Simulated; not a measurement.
Species: Am20+. Configuration: [Xe] 4f14 5d7.

Calculated with a radial shooting solver on a logarithmic mesh with Libxc functionals: scalar-relativistic Kohn-Sham, LB94 model potential, spin-polarised, spherical densities, finite nucleus; open shells are filled with parallel spins first (spin-orbit coupling, left out, can overturn this in heavy ions); Fermi nuclear charge, rms radius 5.9048 fm.

Energy parts (eV):
kinetic: 982415.92
electron-nucleus: -2063405.04
Hartree: 271431.65
(The LB94 potential has no energy functional, so no total or exchange-correlation energy is given.)

Orbitals (lengths in bohr, moments of r in powers of bohr; <r^-3> diverges for s and p1/2; r(max) is where P^2 peaks):
orbital  occ.  eigenvalue (eV)  <r^-3>    r(max)  <1/r>      <r>
1s up       1        -126232.3       -  0.007655  130.1  0.01299
1s down     1        -126232.4       -  0.007655  130.1  0.01299
2s up       1        -24286.38       -   0.04590  30.70  0.05451
2s down     1        -24286.12       -   0.04590  30.71  0.05451
2p up       3        -20042.73   54830   0.03958  25.21  0.05122
2p down     3        -20042.53   54830   0.03958  25.21  0.05122
3s up       1        -6536.768       -    0.1302  11.29   0.1407
3s down     1        -6536.438       -    0.1302  11.28   0.1407
3p up       3        -5367.499   13470    0.1337  9.756   0.1455
3p down     3        -5367.184   13470    0.1337  9.756   0.1455
3d up       5        -4399.194    1454    0.1094  9.021   0.1326
3d down     5        -4398.633    1454    0.1095  9.020   0.1326
4s up       1        -2021.740       -    0.2893  4.937   0.3035
4s down     1        -2021.024       -    0.2894  4.935   0.3036
4p up       3        -1640.314    3602    0.3107  4.313   0.3278
4p down     3        -1639.799    3597    0.3108  4.311   0.3280
4d up       5        -1272.116   358.6    0.3133  3.907   0.3386
4d down     5        -1271.720   358.2    0.3134  3.904   0.3388
4f up       7        -889.0157   82.35    0.2692  3.584   0.3297
4f down     7        -888.7267   82.28    0.2692  3.582   0.3299
5s up       1        -778.0988       -    0.5884  2.324   0.6101
5s down     1        -777.7716       -    0.5875  2.331   0.6088
5p up       3        -651.3616   979.7    0.6513  2.025   0.6775
5p down     3        -650.3433   989.3    0.6500  2.033   0.6758
5d up       5        -520.2966   88.52    0.7175  1.766   0.7537
5d down     2        -518.7420   89.56    0.7157  1.774   0.7518

The highest occupied level is 5d down at -518.74 eV. The density falls to 0.001 e/bohr^3 at r = 1.76 bohr. Spin moment in Bohr magnetons: 3. The electron density at the nucleus is 8.764e+06 e/bohr^3 (large components only). Summed over all electrons, <r^2> = 12.81 bohr^2, which gives a Langevin (diamagnetic) susceptibility term of -10.1 x 10^-6 cm^3/mol. For comparison, the ionisation energy in NIST's Atomic Spectra Database is 511 eV (theoretical). In exact Kohn-Sham theory the highest level is minus the ionisation energy; the functional's error, spin-orbit coupling or QED terms that a run lacks, the filling of open shells and the uncertainty of a tabulated value can all part the two. The spin density at the nucleus is -51.41 e/bohr^3 (1s 2.07, 2s -22.82, 3s 23.60, 4s 21.90, 5s -76.16).

Run time: the run behind this took 0.33 s of wall time on one thread (processor not recorded).
